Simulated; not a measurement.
## Relative stability

The two ends of one reaction step of CH₉FOSi, closed shell (PBE0-D4/def2-TZVP).

A:

Si1  (-0.830, 1.883, 0.247)
C2  (1.891, -1.194, -0.436)
H3  (-0.251, 1.403, -1.024)
H4  (-2.309, 1.906, 0.218)
H5  (-0.315, 3.239, 0.565)
H6  (-1.167, -1.061, 0.702)
F7  (-0.344, 0.931, 1.453)
H8  (0.906, -1.416, -0.848)
O9  (-1.678, -1.036, -0.112)
H10  (2.426, -0.531, -1.116)
H11  (2.455, -2.118, -0.314)
H12  (1.781, -0.704, 0.531)
H13  (-2.566, -1.302, 0.136)
(Å)

B:

```xyz
13
angstrom
Si 0.2914 1.3038 -0.6650
C 1.7960 0.3240 -0.1733
H 0.5974 2.3537 -1.6728
H -0.7293 0.4074 -1.3011
H -0.3667 1.9425 0.5046
H -0.9733 -1.4405 1.4283
F -0.1644 -1.5390 1.9128
H -2.5554 -1.9716 -0.0264
O -2.2465 -1.1902 0.4393
H 2.2425 -0.1687 -1.0395
H 1.5196 -0.4340 0.5632
H 2.5480 0.9802 0.2707
H -1.9591 -0.5677 -0.2408
```

Computed with an electronic-structure code (basis: def2-TZVPP); correlated methods freeze the cores. B3LYP uses VWN-RPA correlation.

(1) Which structure is lower at CCSD(T), and by how much? (An estimate is asked for; the value comes from the calculation.)

No T1 diagnostic of these runs exceeds 0.010.

Results:

(1) Computed: A, by 24.45 kcal/mol (electronic energy, against the other). By their contacts, A is a complex of SiH₃F ([F][SiH3]) + CH₄ + H₂O and B is a complex of CH₆Si ([CH3][SiH3]) + H₂O + HF.

All methods give the same order:

```tsv
method	E(B) − E(A) (kcal/mol)
SPW92	15.55
PBE-D4	19.84
BLYP-D4	23.92
r2SCAN-D4	24.02
B97M-V	25.43
PBE0-D4	20.93
B3LYP-D4	24.50
r2SCAN0-D4	23.90
BHLYP-D4	26.39
CAM-B3LYP-D4	24.91
wB97X-V	24.52
wB97M-V	24.35
B2PLYP	25.22
PBE-QIDH	22.79
RPA on PBE	25.71
HF	31.53
MP2	24.45
CCSD	25.44
CCSD(T)	24.45
```

Labels in which every atom is bracketed show which atoms are joined, not bond orders.

For scale, one of the runs: CCSD(T)/def2-TZVPP, 261 basis functions, launched by `dft run in.yaml --threads 8 --pin off --events-out ev --progress --plain --max-ram 19148MiB`. The run took 92 s on 8 CPU threads of an Arm Neoverse V2 (shared host), with 6.4 GiB of host memory at its peak.
